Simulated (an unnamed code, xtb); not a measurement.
One start relaxed at several levels (xtb for GFN2-xTB, else the unnamed code in def2-TZVP; the unnamed code runs restricted): Si(Me)4 (intended: SMILES C[Si](C)(C)C), bond C4-H13 stretched by 1.4 A.

```xyz
17

C      0.6535    -1.4328    -1.0339
Si    -0.0792    -0.0033    -0.0024
C     -1.9839    -0.1353     0.0051
C      0.5636    -0.1128     1.7900
C      0.4392     1.6639    -0.7740
H      0.3783    -2.3998    -0.6232
H      1.7382    -1.3864    -1.0613
H      0.3004    -1.4015    -2.0605
H     -2.4339     0.6710     0.5771
H     -2.3131    -1.0716     0.4461
H     -2.3894    -0.0880    -1.0011
H      0.2702    -1.0476     2.2582
H      3.0446     0.0204     1.8827
H      0.1716     0.6949     2.4013
H      1.5194     1.7733    -0.7953
H      0.0825     1.7536    -1.7960
H      0.0374     2.5025    -0.2131
```
Charge 0, spin multiplicity 1.

Bonds are judged by distance (1.2 times the sum of covalent radii, 1.32 for bridging hydrogen, 1.5 where pieces are held stiffly; atoms across a flat four-ring of two O, N, S or halogen bridges, and doubly bridged s-block atoms, are not joined).

```csv
level,first stationary point,lowering from it (kcal/mol),final structure,point group,C–Si bonds (Å),C–H bonds (Å),lowest mode (cm⁻¹),"rough cost (core-s, shared machine)"
GFN2-xTB,minimum,0.0,same bonds,Td,1.909,1.086,88,-
PBE,minimum,0.0,same bonds,Td,1.889,1.101,139,600
B3LYP (VWN5),minimum,0.0,same bonds,Td,1.885,1.093,142,2000
```

GFN2-xTB: Another start of this set ends 15.6 kcal/mol lower at this level (CC(C)(C)[SiH3]; C3v).
